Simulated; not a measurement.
The input (input.yaml):

```yaml
crystal:
  periodic: [false, false, false]
  atoms:
    - { symbol: Al, position_ang: [0.0, 0.0, 0.0] }
    - { symbol: H, position_ang: [0.0, 0.0, 1.91] }
    - { symbol: Cl, position_ang: [1.9312, 0.0, -1.115] }
    - { symbol: Cl, position_ang: [-1.9312, 0.0, -1.115] }
    - { symbol: F, position_ang: [0.0832, -1.8866, 0.6275] }
    - { symbol: H, position_ang: [0.0446, -1.0119, 1.7645] }
basis:
  gaussian: { orbitals: def2-SVP }
hamiltonian:
  xc: hf
relax:
  f_tol: 0.15
  max_steps: 25
  restrain:
    - { distance: [0, 4], at: 2.89, k: 30.0 }
    - { distance: [5, 1], at: 1.86, k: 30.0 }
    - { distance: [0, 1], at: 1.56, k: 30.0 }
    - { distance: [5, 4], at: 0.92, k: 30.0 }
output:
  orbitals: {}
```

Run as:

```bash
$ dft run input.yaml --threads 1 --pin off --max-ram 2048MiB --backend cpu --events-out ev --progress --plain --runs-dir out
```

Hardware: 1 thread of AMD EPYC 9R45 96-Core Processor (Zen 5), with other jobs on the host.

Q: Roughly how long does this run take, and how much memory?

A: 5.5 s, with a peak of 0.18 GiB, for 10 ionic steps.
